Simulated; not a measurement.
Species: Rg. Configuration: [Rn] 5f14 6d10 7s1 (a chosen configuration; the ground configuration is not known).

Method: Dirac Kohn-Sham, PW91, spin-unpolarised, spherical densities, finite nucleus; Fermi nuclear charge, rms radius 6.05 fm (estimated from 0.836 A^(1/3) + 0.57 fm); computed with a radial shooting solver on a logarithmic mesh with Libxc functionals.

Energy parts (eV):
| part | energy |
|---|---|
| total | -1257180.41 |
| kinetic | 1775866.26 |
| electron-nucleus | -3464518.93 |
| Hartree | 450344.26 |
| exchange-correlation | -18872.00 |

Orbitals (lengths in bohr, moments of r in powers of bohr; r(90%) holds 90 % of the orbital's charge):
[
 {"orbital": "1s1/2", "occ.": "2", "eigenvalue (eV)": "-186723.6", "r(90%)": "0.0190", "<r^2>": "0.0001456", "<r>": "0.009997", "small-component weight": "2.01e-01"},
 {"orbital": "2s1/2", "occ.": "2", "eigenvalue (eV)": "-37757.59", "r(90%)": "0.0662", "<r^2>": "0.002070", "<r>": "0.04099", "small-component weight": "4.95e-02"},
 {"orbital": "2p1/2", "occ.": "2", "eigenvalue (eV)": "-36798.74", "r(90%)": "0.0559", "<r^2>": "0.001336", "<r>": "0.03187", "small-component weight": "5.02e-02"},
 {"orbital": "2p3/2", "occ.": "4", "eigenvalue (eV)": "-26497.76", "r(90%)": "0.0735", "<r^2>": "0.002484", "<r>": "0.04508", "small-component weight": "3.81e-02"},
 {"orbital": "3s1/2", "occ.": "2", "eigenvalue (eV)": "-10080.28", "r(90%)": "0.162", "<r^2>": "0.01367", "<r>": "0.1085", "small-component weight": "1.74e-02"},
 {"orbital": "3p1/2", "occ.": "2", "eigenvalue (eV)": "-9605.114", "r(90%)": "0.154", "<r^2>": "0.01193", "<r>": "0.1003", "small-component weight": "1.75e-02"},
 {"orbital": "3p3/2", "occ.": "4", "eigenvalue (eV)": "-7120.977", "r(90%)": "0.186", "<r^2>": "0.01790", "<r>": "0.1239", "small-component weight": "1.39e-02"},
 {"orbital": "3d3/2", "occ.": "4", "eigenvalue (eV)": "-6368.095", "r(90%)": "0.165", "<r^2>": "0.01311", "<r>": "0.1056", "small-component weight": "1.38e-02"},
 {"orbital": "3d5/2", "occ.": "6", "eigenvalue (eV)": "-5938.550", "r(90%)": "0.173", "<r^2>": "0.01463", "<r>": "0.1120", "small-component weight": "1.30e-02"},
 {"orbital": "4s1/2", "occ.": "2", "eigenvalue (eV)": "-2855.630", "r(90%)": "0.334", "<r^2>": "0.06154", "<r>": "0.2330", "small-component weight": "6.76e-03"},
 {"orbital": "4p1/2", "occ.": "2", "eigenvalue (eV)": "-2622.517", "r(90%)": "0.332", "<r^2>": "0.05968", "<r>": "0.2284", "small-component weight": "6.69e-03"},
 {"orbital": "4p3/2", "occ.": "4", "eigenvalue (eV)": "-1917.862", "r(90%)": "0.391", "<r^2>": "0.08383", "<r>": "0.2715", "small-component weight": "5.30e-03"},
 {"orbital": "4d3/2", "occ.": "4", "eigenvalue (eV)": "-1552.994", "r(90%)": "0.388", "<r^2>": "0.07971", "<r>": "0.2630", "small-component weight": "5.07e-03"},
 {"orbital": "4d5/2", "occ.": "6", "eigenvalue (eV)": "-1438.029", "r(90%)": "0.404", "<r^2>": "0.08661", "<r>": "0.2745", "small-component weight": "4.79e-03"},
 {"orbital": "4f5/2", "occ.": "6", "eigenvalue (eV)": "-958.8665", "r(90%)": "0.387", "<r^2>": "0.07446", "<r>": "0.2539", "small-component weight": "4.43e-03"},
 {"orbital": "4f7/2", "occ.": "8", "eigenvalue (eV)": "-925.1899", "r(90%)": "0.394", "<r^2>": "0.07750", "<r>": "0.2593", "small-component weight": "4.31e-03"},
 {"orbital": "5s1/2", "occ.": "2", "eigenvalue (eV)": "-727.1224", "r(90%)": "0.651", "<r^2>": "0.2392", "<r>": "0.4622", "small-component weight": "2.54e-03"},
 {"orbital": "5p1/2", "occ.": "2", "eigenvalue (eV)": "-623.3363", "r(90%)": "0.667", "<r^2>": "0.2483", "<r>": "0.4699", "small-component weight": "2.43e-03"},
 {"orbital": "5p3/2", "occ.": "4", "eigenvalue (eV)": "-423.4191", "r(90%)": "0.786", "<r^2>": "0.3460", "<r>": "0.5552", "small-component weight": "1.87e-03"},
 {"orbital": "5d3/2", "occ.": "4", "eigenvalue (eV)": "-271.7183", "r(90%)": "0.849", "<r^2>": "0.3929", "<r>": "0.5887", "small-component weight": "1.63e-03"},
 {"orbital": "5d5/2", "occ.": "6", "eigenvalue (eV)": "-243.2565", "r(90%)": "0.886", "<r^2>": "0.4280", "<r>": "0.6146", "small-component weight": "1.52e-03"},
 {"orbital": "5f5/2", "occ.": "6", "eigenvalue (eV)": "-65.5771", "r(90%)": "1.09", "<r^2>": "0.6100", "<r>": "0.7232", "small-component weight": "1.08e-03"},
 {"orbital": "5f7/2", "occ.": "8", "eigenvalue (eV)": "-59.7510", "r(90%)": "1.12", "<r^2>": "0.6410", "<r>": "0.7411", "small-component weight": "1.04e-03"},
 {"orbital": "6s1/2", "occ.": "2", "eigenvalue (eV)": "-124.8392", "r(90%)": "1.34", "<r^2>": "1.015", "<r>": "0.9543", "small-component weight": "7.35e-04"},
 {"orbital": "6p1/2", "occ.": "2", "eigenvalue (eV)": "-88.1831", "r(90%)": "1.46", "<r^2>": "1.171", "<r>": "1.023", "small-component weight": "6.40e-04"},
 {"orbital": "6p3/2", "occ.": "4", "eigenvalue (eV)": "-48.2237", "r(90%)": "1.82", "<r^2>": "1.801", "<r>": "1.266", "small-component weight": "4.22e-04"},
 {"orbital": "6d3/2", "occ.": "4", "eigenvalue (eV)": "-8.2332", "r(90%)": "2.70", "<r^2>": "3.648", "<r>": "1.761", "small-component weight": "2.18e-04"},
 {"orbital": "6d5/2", "occ.": "6", "eigenvalue (eV)": "-5.5072", "r(90%)": "3.03", "<r^2>": "4.514", "<r>": "1.944", "small-component weight": "1.80e-04"},
 {"orbital": "7s1/2", "occ.": "1", "eigenvalue (eV)": "-8.4602", "r(90%)": "3.81", "<r^2>": "7.569", "<r>": "2.576", "small-component weight": "9.52e-05"}
]

The highest occupied level is 6d5/2 at -5.507 eV. Summed over all electrons, <r^2> = 78.87 bohr^2, which gives a Langevin (diamagnetic) susceptibility term of -62.5 x 10^-6 cm^3/mol.

Time and hardware: the run behind this took 0.2 s of wall time on one thread (processor not recorded).
